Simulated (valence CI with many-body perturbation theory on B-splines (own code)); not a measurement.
# E1 transitions of Ra LXXXIV

Method: configuration interaction combined with many-body perturbation theory (CI+MBPT): three valence electrons over a frozen Dirac-Fock core [He], radial functions for each j: 11 s, 11 p, 9 d, 7 f, 5 g, 2 h, 1 i, with the one-electron correlation potential Σ1 (screened to all orders), the two-electron term Σ2, the three-electron term Σ3, Breit, model QED; selected single and double excitations, second order for the rest (own B-spline code, finite nucleus).

No measured spectrum was set against this ion. As an estimate, large intervals hold to a few tenths of a per cent, small ones and those within an open d or f shell to about a per cent.

Lines 51 to 100 of 286 in falling wavelength, among levels below 1588.3 Ry, chosen from the strongest by gf and those to the six lowest levels. Wavelengths and rates use the calculated energies. Electric multipoles are in the length gauge, E1 and E2 with the static RPA response of the core. Weak lines are less certain than strong ones. Lines between different terms over intervals too small for the method are left out, as are lines whose strength nearly cancels. The highest levels of a list are the least certain.

Levels are named by their leading jj configuration (3d3/2^4 stands for four electrons in 3d with j = 3/2), which in mixed levels can hold well under half, so a name can repeat and another be missing. Letters in brackets count levels of one name in rising energy.

| λ vac (nm) | Upper | Lower | A (s⁻¹) | S (a.u.) with core polarisation | S without |
| --- | --- | --- | --- | --- | --- |
| 1.159 | (2s 2p1/2 3d3/2) J=3/2 [b] | (2s 2p1/2 3p1/2) J=3/2 | 2.38e+12 | 7.32e-03 | 7.32e-03 |
| 1.153 | (2s 2p3/2 3p3/2) J=7/2 | (2s 2p3/2 3s) J=5/2 | 8.38e+12 | 5.08e-02 | 5.08e-02 |
| 1.151 | (2s 2p3/2 3p3/2) J=5/2 [a] | (2s 2p3/2 3s) J=3/2 [a] | 3.62e+12 | 1.63e-02 | 1.63e-02 |
| 1.148 | (2p1/2 2p3/2 3p3/2) J=3/2 [b] | (2p1/2 2p3/2 3s) J=3/2 [b] | 2.34e+12 | 6.98e-03 | 6.98e-03 |
| 1.144 | (2s 2p3/2 3p3/2) J=1/2 [a] | (2s 2p3/2 3s) J=3/2 [a] | 7.30e+12 | 1.08e-02 | 1.08e-02 |
| 1.142 | (2p1/2^2 3p3/2) J=3/2 | (2p1/2^2 3s) J=1/2 | 7.85e+12 | 2.31e-02 | 2.31e-02 |
| 1.141 | (2p1/2 2p3/2 3p3/2) J=5/2 [b] | (2p1/2 2p3/2 3s) J=3/2 [b] | 3.88e+12 | 1.70e-02 | 1.70e-02 |
| 1.138 | (2s 2p3/2 3p3/2) J=3/2 [b] | (2s 2p3/2 3s) J=3/2 [b] | 3.93e+12 | 1.14e-02 | 1.14e-02 |
| 1.138 | (2s 2p1/2 3p3/2) J=5/2 | (2s 2p1/2 3s) J=3/2 | 7.91e+12 | 3.45e-02 | 3.45e-02 |
| 1.138 | (2s 2p1/2 3p3/2) J=3/2 [a] | (2s 2p1/2 3s) J=1/2 [a] | 8.08e+12 | 2.35e-02 | 2.35e-02 |
| 1.136 | (2s^2 3p3/2) J=3/2 | (2s^2 3s) J=1/2 | 8.79e+12 | 2.55e-02 | 2.55e-02 |
| 1.133 | (2p1/2 2p3/2 3p3/2) J=3/2 [b] | (2p1/2 2p3/2 3s) J=1/2 | 2.84e+12 | 8.17e-03 | 8.17e-03 |
| 1.130 | (2p1/2 2p3/2 3p3/2) J=5/2 [b] | (2p1/2 2p3/2 3s) J=5/2 | 4.09e+12 | 1.75e-02 | 1.75e-02 |
| 1.128 | (2s 2p3/2 3p3/2) J=3/2 [b] | (2s 2p3/2 3s) J=1/2 | 5.04e+12 | 1.43e-02 | 1.43e-02 |
| 1.128 | (2s 2p1/2 3p3/2) J=3/2 [b] | (2s 2p1/2 3s) J=3/2 | 4.09e+12 | 1.16e-02 | 1.16e-02 |
| 1.122 | (2s 2p3/2 3p3/2) J=1/2 [b] | (2s 2p3/2 3s) J=1/2 | 7.28e+12 | 1.02e-02 | 1.02e-02 |
| 1.120 | (2p1/2 2p3/2 3p3/2) J=3/2 [b] | (2p1/2 2p3/2 3s) J=3/2 [a] | 3.10e+12 | 8.59e-03 | 8.59e-03 |
| 1.113 | (2s 2p3/2 3p3/2) J=5/2 [a] | (2s 2p3/2 3s) J=5/2 | 5.01e+12 | 2.05e-02 | 2.05e-02 |
| 1.106 | (2p1/2 2p3/2 3p3/2) J=1/2 [b] | (2p1/2 2p3/2 3s) J=3/2 [b] | 7.18e+12 | 9.58e-03 | 9.58e-03 |
| 0.4246 | (2s^2 2p3/2) J=3/2 | (2s 2p1/2^2) J=1/2 | 2.99e+11 | 4.52e-05 | 4.52e-05 |
| 0.3486 | (2s 2p1/2 2p3/2) J=3/2 [a] | (2s^2 2p1/2) J=1/2 | 7.02e+11 | 5.87e-05 | 5.88e-05 |
| 0.3468 | (2s 2p3/2^2) J=5/2 | (2s^2 2p3/2) J=3/2 | 1.67e+13 | 2.06e-03 | 2.06e-03 |
| 0.3435 | (2p1/2 2p3/2^2) J=3/2 | (2s 2p1/2 2p3/2) J=1/2 | 4.28e+13 | 3.43e-03 | 3.43e-03 |
| 0.3416 | (2p1/2 2p3/2^2) J=5/2 | (2s 2p1/2 2p3/2) J=3/2 [b] | 5.28e+13 | 6.23e-03 | 6.23e-03 |
| 0.3406 | (2p1/2 2p3/2 3d5/2) J=3/2 [a] | (2s 2p1/2 3d5/2) J=3/2 | 2.74e+13 | 2.14e-03 | 2.14e-03 |
| 0.3406 | (2p1/2 2p3/2 3p3/2) J=3/2 [a] | (2s 2p1/2 3p3/2) J=3/2 [b] | 2.61e+13 | 2.04e-03 | 2.04e-03 |
| 0.3405 | (2p1/2 2p3/2 3d5/2) J=5/2 [a] | (2s 2p1/2 3d5/2) J=5/2 [b] | 2.19e+13 | 2.57e-03 | 2.57e-03 |
| 0.3401 | (2p3/2^3) J=3/2 | (2s 2p3/2^2) J=3/2 | 1.07e+14 | 8.33e-03 | 8.34e-03 |
| 0.3401 | (2p1/2 2p3/2 3s) J=3/2 [b] | (2s 2p1/2 3s) J=1/2 [b] | 4.02e+13 | 3.12e-03 | 3.13e-03 |
| 0.3400 | (2p3/2^3) J=3/2 | (2s 2p3/2^2) J=1/2 | 2.56e+13 | 1.99e-03 | 1.99e-03 |
| 0.3399 | (2p1/2 2p3/2 3d3/2) J=5/2 [a] | (2s 2p1/2 3d3/2) J=5/2 | 2.77e+13 | 3.23e-03 | 3.23e-03 |
| 0.3399 | (2p1/2 2p3/2 3d5/2) J=9/2 | (2s 2p1/2 3d5/2) J=7/2 | 4.54e+13 | 8.80e-03 | 8.81e-03 |
| 0.3398 | (2p1/2 2p3/2 3p3/2) J=7/2 | (2s 2p1/2 3p3/2) J=5/2 | 4.93e+13 | 7.64e-03 | 7.64e-03 |
| 0.3387 | (2p1/2 2p3/2 3d5/2) J=5/2 [b] | (2s 2p1/2 3d5/2) J=3/2 | 2.06e+13 | 2.37e-03 | 2.37e-03 |
| 0.3387 | (2s 2p3/2 3d5/2) J=7/2 [b] | (2s^2 3d5/2) J=5/2 | 6.11e+13 | 9.37e-03 | 9.38e-03 |
| 0.3385 | (2p1/2 2p3/2 3d3/2) J=5/2 [b] | (2s 2p1/2 3d3/2) J=3/2 [b] | 4.45e+13 | 5.11e-03 | 5.12e-03 |
| 0.3385 | (2s 2p3/2 3p3/2) J=5/2 [b] | (2s^2 3p3/2) J=3/2 | 6.88e+13 | 7.90e-03 | 7.91e-03 |
| 0.3384 | (2p1/2 2p3/2 3d3/2) J=7/2 | (2s 2p1/2 3d3/2) J=5/2 | 4.58e+13 | 7.01e-03 | 7.02e-03 |
| 0.3384 | (2p1/2 2p3/2 3p1/2) J=5/2 | (2s 2p1/2 3p1/2) J=3/2 | 5.20e+13 | 5.96e-03 | 5.97e-03 |
| 0.3383 | (2p1/2 2p3/2 3d5/2) J=7/2 [a] | (2s 2p1/2 3d5/2) J=5/2 [a] | 3.79e+13 | 5.80e-03 | 5.80e-03 |
| 0.3382 | (2p1/2 2p3/2 3p1/2) J=3/2 [b] | (2s 2p1/2 3p1/2) J=1/2 [b] | 5.19e+13 | 3.96e-03 | 3.97e-03 |
| 0.3381 | (2p1/2 2p3/2 3p3/2) J=5/2 [a] | (2s 2p1/2 3p3/2) J=3/2 [a] | 3.64e+13 | 4.17e-03 | 4.18e-03 |
| 0.3381 | (2p1/2 2p3/2 3d5/2) J=7/2 [b] | (2s 2p1/2 3d5/2) J=5/2 [b] | 2.34e+13 | 3.57e-03 | 3.58e-03 |
| 0.3379 | (2p1/2 2p3/2 3d3/2) J=3/2 [b] | (2s 2p1/2 3d3/2) J=3/2 [b] | 2.62e+13 | 2.00e-03 | 2.00e-03 |
| 0.3376 | (2s 2p3/2 3d3/2) J=3/2 [b] | (2s^2 3d3/2) J=3/2 | 7.05e+13 | 5.36e-03 | 5.36e-03 |
| 0.3373 | (2p1/2 2p3/2 3p3/2) J=5/2 [b] | (2s 2p1/2 3p3/2) J=3/2 [b] | 2.54e+13 | 2.89e-03 | 2.89e-03 |
| 0.3373 | (2s 2p3/2 3d3/2) J=5/2 [b] | (2s^2 3d3/2) J=3/2 | 6.29e+13 | 7.14e-03 | 7.15e-03 |
| 0.3371 | (2s 2p3/2 3p1/2) J=1/2 | (2s^2 3p1/2) J=1/2 | 7.26e+13 | 2.74e-03 | 2.75e-03 |
| 0.3371 | (2p1/2 2p3/2 3s) J=5/2 | (2s 2p1/2 3s) J=3/2 | 5.13e+13 | 5.82e-03 | 5.83e-03 |
| 0.3370 | (2s 2p3/2 3s) J=1/2 | (2s^2 3s) J=1/2 | 7.25e+13 | 2.74e-03 | 2.74e-03 |

Run time: the run behind this needed 1.8 min of wall time on one thread of AMD EPYC 9R14 (Zen 4). The host was shared with other jobs.
